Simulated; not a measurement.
Results of a calculation; reference values are marked as such.
Task: Species: the mendelevium ion Md9+. Configuration: [Rn] 5f6. Level of theory: Dirac Kohn-Sham, PBE, spin-unpolarised, spherical densities, point nucleus; open shells are shared between the two j in proportion to 2j + 1 (a radial shooting solver on a logarithmic mesh with Libxc functionals). Some entries of the table are withheld. Estimate them.

orbital     occ.  eigenvalue (Ry)  <1/r> (bohr^-1)
1s1/2          2        -10760.43            148.2
2s1/2          2        -2094.212            38.27
2p1/2          2        -2024.069            38.05
2p3/2          4        -1570.626            25.41
3s1/2          2        -552.6809            13.71
3p1/2          2        -521.1098              (1)
3p3/2          4        -414.0684              (2)
3d3/2          4        -366.6052            10.11
3d5/2          6        -346.2574            9.508
4s1/2          2        -156.8341            5.872
4p1/2          2        -142.2934            5.745
4p3/2          4        -113.0715            4.595
4d3/2          4        -90.76428            4.424
4d5/2          6        -85.61802            4.212
4f5/2          6        -56.24976            3.978
4f7/2          8        -54.80927            3.898
5s1/2          2        -45.18624            2.680
5p1/2          2        -39.15011            2.565
5p3/2          4        -31.38117            2.131
5d3/2          4              (3)            1.930
5d5/2          6              (4)            1.848
6s1/2          2        -14.74950            1.226
6p1/2          2        -12.64511            1.135
5f5/2    2.57143              (5)            1.477
5f7/2    3.42857              (6)            1.449
6p3/2          4        -10.85401           0.9700

Result: 
(1) 3p1/2 <1/r> (bohr^-1): 13.57
(2) 3p3/2 <1/r> (bohr^-1): 10.21
(3) 5d3/2 eigenvalue (Ry): -22.62070
(4) 5d5/2 eigenvalue (Ry): -21.43758
(5) 5f5/2 eigenvalue (Ry): -11.41093
(6) 5f7/2 eigenvalue (Ry): -11.18858

The run behind this took 0.2 s on one thread (processor not recorded).
